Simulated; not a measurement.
Results of a calculation; reference values are marked as such.
Po+, 83 electrons, occupied as [Xe] 4f13 5d9.5 6s2 6p4.5 (fractional occupations, a model configuration). Level of theory: scalar-relativistic Kohn-Sham, BLYP, spin-polarised, spherical densities, finite nucleus; open shells are filled with parallel spins first (spin-orbit coupling, left out, can overturn this in heavy ions); Fermi nuclear charge, rms radius 5.5628 fm (a radial shooting solver on a logarithmic mesh with Libxc functionals).

Unscreened Slater integrals over Kohn-Sham orbitals (cm^-1). They are taken over the spin-up orbitals.

| integral | value |
|---|---|
| F0(6p,6p) | 81176 |
| F2(6p,6p) | 44067 |
| F0(6p,6s) | 89778 |
| G1(6p,6s) | 55431 |
| F0(6p,5d) | 100120 |
| F2(6p,5d) | 31593 |
| G1(6p,5d) | 10726 |
| G3(6p,5d) | 9566.5 |
| F0(6s,6s) | 103140 |
| F0(6s,5d) | 122180 |
| G2(6s,5d) | 23084 |
| F0(5d,5d) | 176640 |
| F2(5d,5d) | 93150 |
| F4(5d,5d) | 62784 |

Derived for the open shells (J is the average intra-shell exchange parameter used in DFT+U). 5d: Racah B = F2/49 - 5 F4/441 = 1189 cm^-1, C = 35 F4/441 = 4983 cm^-1, C/B = 4.19, F4/F2 = 0.674, J = (F2 + F4)/14 = 11140 cm^-1. 6p: J = F2/5 = 8813 cm^-1.

Run time: the calculation behind this took 0.29 s of wall time on one thread (processor not recorded).
